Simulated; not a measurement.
Rf II, configuration [Rn] 5f14 6d1 7s2 (the NIST ground configuration).

Method: Dirac Kohn-Sham, LDA (Slater exchange, Perdew-Wang correlation), spin-unpolarised, spherical densities, point nucleus; open shells are shared between the two j in proportion to 2j + 1; speed of light set to 1370.36 atomic units (10 times the physical value, a model run); computed with a radial shooting solver on a logarithmic mesh with Libxc functionals.

Energy parts (eV):
total: -935011.37
kinetic: 936491.67
electron-nucleus: -2219833.84
Hartree: 362525.64
exchange-correlation: -14194.84

Orbitals (lengths in bohr, moments of r in powers of bohr):
orbital,occ.,eigenvalue (eV),<r>,small-component weight
1s1/2,2,-129718.6,0.01451,1.43e-03
2s1/2,2,-23088.67,0.06042,3.24e-04
2p1/2,2,-22435.66,0.05084,3.26e-04
2p3/2,4,-22389.76,0.05095,3.25e-04
3s1/2,2,-6059.153,0.1491,1.15e-04
3p1/2,2,-5729.883,0.1409,1.15e-04
3p3/2,4,-5719.231,0.1411,1.15e-04
3d3/2,4,-5102.785,0.1216,1.14e-04
3d5/2,6,-5099.757,0.1217,1.14e-04
4s1/2,2,-1630.808,0.3115,4.34e-05
4p1/2,2,-1472.034,0.3090,4.25e-05
4p3/2,4,-1469.118,0.3093,4.24e-05
4d3/2,4,-1171.105,0.3015,4.05e-05
4d5/2,6,-1170.335,0.3016,4.04e-05
4f5/2,6,-752.0193,0.2814,3.73e-05
4f7/2,8,-751.7730,0.2815,3.73e-05
5s1/2,2,-369.5324,0.6222,1.52e-05
5p1/2,2,-303.1251,0.6416,1.42e-05
5p3/2,4,-302.3530,0.6423,1.42e-05
5d3/2,4,-183.4638,0.6929,1.20e-05
5d5/2,6,-183.2882,0.6931,1.20e-05
5f5/2,6,-38.9179,0.8817,7.57e-06
5f7/2,8,-38.8833,0.8819,7.56e-06
6s1/2,2,-58.1849,1.395,3.34e-06
6p1/2,2,-39.2440,1.556,2.65e-06
6p3/2,4,-39.1271,1.558,2.64e-06
6d3/2,0.4,-12.4792,2.252,1.21e-06
6d5/2,0.6,-12.4661,2.254,1.21e-06
7s1/2,2,-10.3564,3.588,4.91e-07

The highest occupied level is 7s1/2 at -10.356 eV. The density falls to 0.001 e/bohr^3 at r = 4.92 bohr.

Cost: the calculation behind this took 0.21 s of wall time on one thread of Arm Neoverse V2. The host was shared with other jobs, which can slow a run.
